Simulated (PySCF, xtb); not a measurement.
C2H6ClFSi2, SMILES F[C@H]1C[SiH2][Si@H]1Cl.

Harmonic wavenumbers (cm⁻¹) from GFN2-xTB (xtb 6.7.1) at its own minimum, in rising order: 30, 95, 106, 308, 333, 355, 405, 434, 476, 502, 528, 601, 631, 665, 724, 735, 789, 969, 1027, 1089, 1186, 1227, 1296, 1469, 2191, 2214, 2226, 2912, 2993, 3008.

Problem. What does B3LYP-D3(BJ)/def2-SVP (PySCF) give at its own minimum? (Estimate from the structure and the level; the computed values follow.)

Solution. 92, 101, 145, 308, 369, 394, 423, 480, 513, 563, 621, 656, 683, 728, 774, 844, 937, 982, 1055, 1079, 1155, 1244, 1350, 1431, 2218, 2230, 2244, 2987, 3046, 3113. Paired by order, the mean absolute difference is 47 cm⁻¹ and the zero-point energies are 45.1 and 46.8 kcal/mol.
